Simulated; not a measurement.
Coulomb parameter of the 5f shell of the berkelium ion Bk3+ in the model configuration [Rn] 5f6 7p2, as a second difference U = [E(n + 0.5) + E(n - 0.5) - 2 E(n)] / (0.5)^2 with all orbitals relaxed. "Bare": the charge of the atom changes with n. "Screened": the 7p shell takes up the change at fixed total charge, which measures U(5f,5f) + U(7p,7p) - 2 U(5f,7p). Method: scalar-relativistic Kohn-Sham, r2SCAN, spin-unpolarised, spherical densities, finite nucleus; meta-GGA in the generalised Kohn-Sham scheme; Fermi nuclear charge, rms radius 5.82 fm (estimated from 0.836 A^(1/3) + 0.57 fm); computed with a radial shooting solver on a logarithmic mesh with Libxc functionals.

| case | configuration | E - E(n) (eV) |
|---|---|---|
| start | [Rn] 5f6 7p2 | 0.000 |
| bare +0.5 | [Rn] 5f6.5 7p2 | -21.949 |
| bare -0.5 | [Rn] 5f5.5 7p2 | 25.966 |
| screened +0.5 | [Rn] 5f6.5 7p1.5 | -12.672 |
| screened -0.5 | [Rn] 5f5.5 7p2.5 | 14.255 |

U(bare) = 16.066 eV, U(screened by 7p) = 6.335 eV, against the Slater integral F0(5f,5f) = 22.855 eV with frozen orbitals.

Run times: 5 timed runs behind this took 0.2 to 0.22 s of wall time each (median 0.21 s), on one thread (processor not recorded).
